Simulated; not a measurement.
All-electron atom: Sn IV in [Kr] 4d10 5s1 (the NIST ground configuration).

Calculated with a radial shooting solver on a logarithmic mesh with Libxc functionals: non-relativistic Kohn-Sham, BLYP, spin-polarised, spherical densities, point nucleus; open shells are filled with parallel spins first (spin-orbit coupling, left out, can overturn this in heavy ions); relativity is left out, which matters for an element this heavy.

Energy parts (eV):
part                       energy
total                 -163910.135
kinetic                163853.902
electron-nucleus      -388345.988
Hartree                 64948.886
exchange-correlation    -4366.935

Orbitals (lengths in bohr, moments of r in powers of bohr; <r^-3> diverges for s and p1/2):
| orbital | occ. | eigenvalue (eV) | <r> | <r^-3> |
|---|---|---|---|---|
| 1s up | 1 | -28004.83 | 0.03042 | - |
| 1s down | 1 | -28004.79 | 0.03042 | - |
| 2s up | 1 | -4156.605 | 0.1314 | - |
| 2s down | 1 | -4156.584 | 0.1314 | - |
| 2p up | 3 | -3890.612 | 0.1121 | 4058 |
| 2p down | 3 | -3890.589 | 0.1121 | 4058 |
| 3s up | 1 | -822.6630 | 0.3527 | - |
| 3s down | 1 | -822.6230 | 0.3527 | - |
| 3p up | 3 | -712.9662 | 0.3436 | 738.0 |
| 3p down | 3 | -712.9260 | 0.3436 | 738.0 |
| 3d up | 5 | -509.3954 | 0.3147 | 117.8 |
| 3d down | 5 | -509.3606 | 0.3147 | 117.8 |
| 4s up | 1 | -152.8751 | 0.8484 | - |
| 4s down | 1 | -152.7827 | 0.8480 | - |
| 4p up | 3 | -116.3841 | 0.8979 | 133.0 |
| 4p down | 3 | -116.2722 | 0.8970 | 133.2 |
| 4d up | 5 | -55.9866 | 1.077 | 14.74 |
| 4d down | 5 | -55.7553 | 1.072 | 14.85 |
| 5s up | 1 | -35.1909 | 2.190 | - |
| 5s down | 0 | -34.3202 | 2.200 | - |

The highest occupied level is 5s up at -35.191 eV. The spin density at the nucleus is 21.46 e/bohr^3 (1s 0.08, 2s 0.03, 3s 0.00, 4s -0.05, 5s 21.39). Spin moment in Bohr magnetons: 1. For comparison, the ionisation energy in NIST's Atomic Spectra Database is 40.74 eV (measured). In exact Kohn-Sham theory the highest level is minus the ionisation energy, but local and semilocal functionals leave it too shallow, through self-interaction and a potential that decays too fast; potentials with the right tail come closer. The electron density at the nucleus is 8.798e+04 e/bohr^3.

Cost: the run behind this took 0.23 s of wall time on one thread (processor not recorded).
